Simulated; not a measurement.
Reaction (ligand exchange at the Sn–C bond): `[SiH3]O[CH2][SnH3]` + `O[SiH3]` → `[SiH3][O][SnH3]` + `CO[SiH3]`

Isolated molecules relaxed with PBE0-D4/def2-TZVP; ΔE leaves out vibrations. CCSD(T)/CBS is the MP2 limit (def2-TZVPP, def2-QZVPP) plus CCSD(T) − MP2 in def2-TZVPP, frozen cores. Functionals use def2-TZVPP. HSE06 is defined as in plane-wave codes. def2 core potentials past Kr. For Sn outer-core shells are correlated without core-valence functions, which leaves a few kJ/mol of doubt a bond. Each species was taken in one conformer, which may not be the lowest.

CCSD(T)/CBS gives -70.2 kJ/mol.

Q: Another level gave -68.0 kJ/mol. Which?
A. LDA (SPW92)/def2-TZVPP
B. MP2/def2-TZVPP
C. HSE06-D4/def2-TZVPP
D. BHLYP-D4/def2-TZVPP

A: B. MP2/def2-TZVPP -68.0, BHLYP-D4 -77.5, LDA (SPW92) -51.6, HSE06-D4 -62.9 kJ/mol.

Q: What do rigid-rotor, harmonic-oscillator terms from PBE0-D4/def2-TZVP frequencies (298.15 K, 1 bar) make of the CCSD(T)/CBS value? (An estimate is asked.)

A: The calculation gave: ΔZPE = +3.0 kJ/mol, ΔH = -67.1 kJ/mol, ΔS = 21 J/(mol·K), ΔG = -73.3 kJ/mol. Modes under 50 cm⁻¹ make the entropy rough.

Largest T1 diagnostic among the species: 0.013.

In def2-TZVPP, CCSD(T) changes the Hartree–Fock value by +24.8 kJ/mol (the triples alone add +2.4 kJ/mol) and MP2 changes it by +25.0 kJ/mol. At CCSD(T), def2-SVP lies −8.3 kJ/mol from the extrapolated value and def2-TZVPP +2.0 kJ/mol. Leaving LDA and LC-ωPBE aside and taking each functional with its dispersion term where it has one, the values, not all of them listed here, spread over 20.4 kJ/mol, from B97M-V to PBE-D4. LDA lies +9.3 kJ/mol from PBE without D4.

CCSD(T)/CBS has its own doubt, a few kJ/mol and more with outer-core shells, so smaller differences from it don't rank the levels.

Wall times of runs on species here (6 to 12 atoms): LC-wPBE/def2-TZVPP single point, 2.1 s on 4 threads; CCSD(T)/def2-SVP single point (4 runs), 0.4 to 4.7 s each on 2 to 4 threads; MP2/def2-QZVPP single point (4 runs), 4.3 to 18 s each on 2 to 4 threads; PBE0-D4/def2-TZVP vibrational analysis (4 runs), 22 s to 2.1 min each on 2 to 4 threads. The processor was Intel Xeon Platinum 8488C (where recorded). Some hosts were shared with other jobs. The program was a development build.
